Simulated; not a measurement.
Reactions of `BCC(Cl)Br`.

Gas-phase electronic energies from the program, PBE0-D4/def2-TZVP geometries. CCSD(T)/CBS is the MP2 limit (def2-TZVPP, def2-QZVPP) plus CCSD(T) − MP2 in def2-TZVPP, frozen cores. This one scheme is used for every species. Functionals use def2-TZVPP. B3LYP here is the variant with VWN-RPA as its local correlation; programs differ in this. def2 core potentials past Kr. For Br, Ge, Te outer-core shells are correlated without core-valence functions, which leaves a few kJ/mol of doubt a bond. Scalar relativity is left out up to krypton. Each species was taken in one conformer, which may not be the lowest.

| reaction | B3LYP-D4 (kJ/mol) | CCSD/CBS(def2) (kJ/mol) | PBE0-D4 (kJ/mol) |
| --- | --- | --- | --- |
| `BCC(Cl)Br` + `NB(O)Cl` → `BOB(N)Cl` + `CC(Cl)Br` | -123 | -119 | -115 |
| `BCC(Cl)Br` + `N[SiH2][TeH]` → `B[Te][SiH2]N` + `CC(Cl)Br` | -69 | -69 | -73 |
| `BCC(Cl)Br` + `C=C([SiH3])S` → `BSC(=C)[SiH3]` + `CC(Cl)Br` | -106 | -103 | -109 |
| `BCC(Cl)Br` + `N=CF` → `BN=CF` + `CC(Cl)Br` | -123 | -107 | -117 |
| `BCC(Cl)Br` + `C=CNC` → `BN(C)C=C` + `CC(Cl)Br` | -158 | -159 | -155 |
| `BCC(Cl)Br` + `[F][GeH2][SH]` → `BC[S][GeH2][F]` + `ClCBr` | 22 | 26 | 24 |
| `BCC(Cl)Br` + `[OH][AlH][CH2]S` → `B[O][AlH][CH2]S` + `CC(Cl)Br` | -145 | -139 | -136 |

Problem. Give the CCSD(T)/CBS values in the same order. (Best estimate.)

Solution. The calculation gave: -119, -74, -107, -108, -161, 27, -138 kJ/mol.

Largest T1 diagnostic: 0.015, for `BN=CF`.

Wall times of runs on species here (5 to 13 atoms): PBE0-D4/def2-TZVPP single point (17 runs), 0.75 to 4.2 s each on 2 to 4 threads; MP2/def2-QZVPP single point (16 runs), 4.7 to 37 s each on 2 to 4 threads; PBE0-D4/def2-TZVP vibrational analysis (13 runs), 15 s to 2.9 min each on 2 to 4 threads; CCSD(T)/def2-QZVPP single point, 5.7 min on 2 threads. They ran on various Arm Neoverse and Intel Xeon processors (where recorded). Some hosts were shared, and the program was a development build.
